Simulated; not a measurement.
Fr4+, configuration [Hg] 6p3. Method: Dirac Kohn-Sham, LDA (Slater exchange, Perdew-Wang correlation), spin-unpolarised, spherical densities, point nucleus; open shells fill j = l - 1/2 first; computed with a radial shooting solver on a logarithmic mesh with Libxc functionals.

Unscreened Slater integrals over Kohn-Sham orbitals (hartree). Large and small components are both included. Empty in this configuration: 6d3/2.

| integral | value |
|---|---|
| F0(6p3/2,6p3/2) | 0.43461 |
| F2(6p3/2,6p3/2) | 0.24015 |
| F0(6p3/2,6p1/2) | 0.45434 |
| G2(6p3/2,6p1/2) | 0.24097 |
| F0(6p3/2,6s1/2) | 0.47376 |
| G1(6p3/2,6s1/2) | 0.28863 |
| F0(6p3/2,5d5/2) | 0.52651 |
| F2(6p3/2,5d5/2) | 0.17833 |
| G1(6p3/2,5d5/2) | 0.057310 |
| G3(6p3/2,5d5/2) | 0.053815 |
| F0(6p3/2,6d3/2) | 0.37215 |
| F2(6p3/2,6d3/2) | 0.19034 |
| G1(6p3/2,6d3/2) | 0.21674 |
| G3(6p3/2,6d3/2) | 0.13813 |
| F0(6p1/2,6p1/2) | 0.47868 |
| F0(6p1/2,6s1/2) | 0.50316 |
| G1(6p1/2,6s1/2) | 0.34526 |
| F0(6p1/2,5d5/2) | 0.57158 |
| G3(6p1/2,5d5/2) | 0.077946 |
| F0(6p1/2,6d3/2) | 0.38229 |
| G1(6p1/2,6d3/2) | 0.18044 |
| F0(6s1/2,6s1/2) | 0.53343 |
| F0(6s1/2,5d5/2) | 0.62349 |
| G2(6s1/2,5d5/2) | 0.12359 |
| F0(6s1/2,6d3/2) | 0.39196 |
| G2(6s1/2,6d3/2) | 0.10904 |
| F0(5d5/2,5d5/2) | 0.86341 |
| F2(5d5/2,5d5/2) | 0.45678 |
| F4(5d5/2,5d5/2) | 0.30908 |
| F0(5d5/2,6d3/2) | 0.41980 |
| F2(5d5/2,6d3/2) | 0.10716 |
| G2(5d5/2,6d3/2) | 0.028103 |
| G4(5d5/2,6d3/2) | 0.024115 |
| F0(6d3/2,6d3/2) | 0.33486 |
| F2(6d3/2,6d3/2) | 0.18382 |

Cost: the run behind this took 0.28 s (wall time) on one thread (processor not recorded).
